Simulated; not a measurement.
Results of a calculation; reference values are marked as such.
Tm4+, configuration [Xe] 4f11. Code: a radial shooting solver on a logarithmic mesh with Libxc functionals. Model: non-relativistic Kohn-Sham, PBE, spin-polarised, spherical densities, point nucleus; open shells are filled with parallel spins first (spin-orbit coupling, left out, can overturn this in heavy ions); relativity is left out, which matters for an element this heavy.

Local quantities along the radius. ELF = 1/(1 + alpha^2) is the electron localisation function; alpha = (tau - tau_W)/tau_unif compares the Pauli kinetic energy density with that of the uniform gas (summed over spins); s = |grad rho|/(2 (3 pi^2)^(1/3) rho^(4/3)) is the reduced gradient; -r V(r) is the screened charge that the Kohn-Sham potential of spin up presents (atomic units).

| r (bohr) | ELF | alpha | s | -r V(r) |
|---|---|---|---|---|
| 0.0008358 | 1.000 | 0.02184 | 0.3759 | 68.71 |
| 0.001106 | 0.999 | 0.02296 | 0.3806 | 68.61 |
| 0.001463 | 0.999 | 0.02454 | 0.3868 | 68.47 |
| 0.001921 | 0.999 | 0.02671 | 0.3949 | 68.29 |
| 0.002541 | 0.999 | 0.02999 | 0.4060 | 68.05 |
| 0.003336 | 0.999 | 0.03478 | 0.4207 | 67.74 |
| 0.004413 | 0.998 | 0.04255 | 0.4411 | 67.33 |
| 0.005839 | 0.997 | 0.05557 | 0.4691 | 66.78 |
| 0.007665 | 0.994 | 0.07818 | 0.5060 | 66.09 |
| 0.01014 | 0.985 | 0.1236 | 0.5569 | 65.18 |
| 0.01342 | 0.953 | 0.2225 | 0.6211 | 64.03 |
| 0.01761 | 0.836 | 0.4432 | 0.6821 | 62.62 |
| 0.0233 | 0.542 | 0.9193 | 0.6822 | 60.81 |
| 0.03083 | 0.332 | 1.419 | 0.5171 | 58.59 |
| 0.04047 | 0.414 | 1.189 | 0.3095 | 56.01 |
| 0.05355 | 0.655 | 0.7252 | 0.2866 | 52.88 |
| 0.07029 | 0.716 | 0.6292 | 0.3908 | 49.30 |
| 0.093 | 0.510 | 0.9810 | 0.4645 | 45.07 |
| 0.1231 | 0.367 | 1.313 | 0.3086 | 40.37 |
| 0.1615 | 0.603 | 0.8113 | 0.2382 | 35.55 |
| 0.2137 | 0.709 | 0.6401 | 0.4204 | 30.36 |
| 0.2828 | 0.347 | 1.370 | 0.5377 | 25.09 |
| 0.3712 | 0.358 | 1.338 | 0.1814 | 20.18 |
| 0.4911 | 0.711 | 0.6374 | 0.2707 | 15.48 |
| 0.6498 | 0.623 | 0.7783 | 0.5275 | 11.52 |
| 0.8529 | 0.324 | 1.446 | 0.6313 | 8.700 |
| 1.128 | 0.436 | 1.138 | 0.5173 | 6.807 |
| 1.481 | 0.679 | 0.6869 | 0.7725 | 5.659 |
| 1.96 | 0.572 | 0.8643 | 1.546 | 4.900 |
| 2.593 | 0.161 | 2.281 | 3.706 | 4.571 |
| 3.404 | 0.007 | 11.67 | 11.53 | 4.329 |
| 4.504 | 0.000 | 147.8 | 55.05 | 4.098 |

On this mesh the ELF has minima near r = 0.031, 0.12, 0.32, 0.98 bohr, which separate the shells, and maxima near 0.061 (0.72), 0.21 (0.71), 0.56 (0.72), 1.5 (0.68).

Run time: the calculation behind this took 0.29 s on one thread of Arm Neoverse N1. The host was shared with other jobs.
